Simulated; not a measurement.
Ac3+, 86 electrons, occupied as [Rn]. All-electron calculation, Dirac Kohn-Sham, B86b exchange with PBE correlation, spin-unpolarised, spherical densities, finite nucleus; Fermi nuclear charge, rms radius 5.6697 fm. Program: a radial shooting solver on a logarithmic mesh with Libxc functionals.

Unscreened Slater integrals over Kohn-Sham orbitals (cm^-1). Large and small components are both included.

F0(6p3/2,6p3/2): 99513
F2(6p3/2,6p3/2): 54775
F0(6p3/2,6p1/2): 104620
G2(6p3/2,6p1/2): 54966
F0(6p3/2,6s1/2): 109070
G1(6p3/2,6s1/2): 65820
F0(6p3/2,5d5/2): 121180
F2(6p3/2,5d5/2): 40187
G1(6p3/2,5d5/2): 12130
G3(6p3/2,5d5/2): 11546
F0(6p1/2,6p1/2): 111030
F0(6p1/2,6s1/2): 116780
G1(6p1/2,6s1/2): 80105
F0(6p1/2,5d5/2): 133030
G3(6p1/2,5d5/2): 17361
F0(6s1/2,6s1/2): 123860
F0(6s1/2,5d5/2): 145220
G2(6s1/2,5d5/2): 27347
F0(5d5/2,5d5/2): 202730
F2(5d5/2,5d5/2): 107450
F4(5d5/2,5d5/2): 72952

Time and hardware: the calculation behind this took 0.23 s on one thread (processor not recorded).
